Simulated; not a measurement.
Spin states of [Al(Me)F]+ ([CH3][Al+][F]). Each multiplicity (1, 3) was relaxed separately from this start (or a copy with other small noise):

```xyz
6

Al    -0.0120    -0.9903     0.6832
C      0.0103     0.6341    -0.4005
H     -0.7041     1.3249    -0.0423
H     -0.2822     0.2922    -1.4726
H      0.9978     1.0671    -0.3936
F     -0.0099    -2.3280     1.6258
```

Charge 1. Energies are electronic, without zero-point terms. Only these multiplicities were tried. The multiplicity alone is fixed; the spatial state is the one that the search reached.

### Question
Give the order of the spin states from PBE0/def2-TZVP (unrestricted).

### Answer
Singlet < triplet. The singlet lies lowest; the triplet follows 69.7 kcal/mol above it.

```json
[
 {"state": "singlet", "ΔE (kcal/mol)": "0.0", "<S²>": "0.00", "point group": "C3v", "bonding": "same bonds, linear", "Hessian": "minimum"},
 {"state": "triplet", "ΔE (kcal/mol)": "69.7", "<S²>": "2.00", "point group": "Cs", "bonding": "same bonds, bent, 96°", "Hessian": "minimum"}
]
```

- singlet: distances Al1–C2 1.902 Å, Al1–F6 1.601 Å; angles at Al1 180°.
- triplet: distances Al1–C2 2.294 Å, Al1–F6 1.620 Å; angles at Al1 96°.
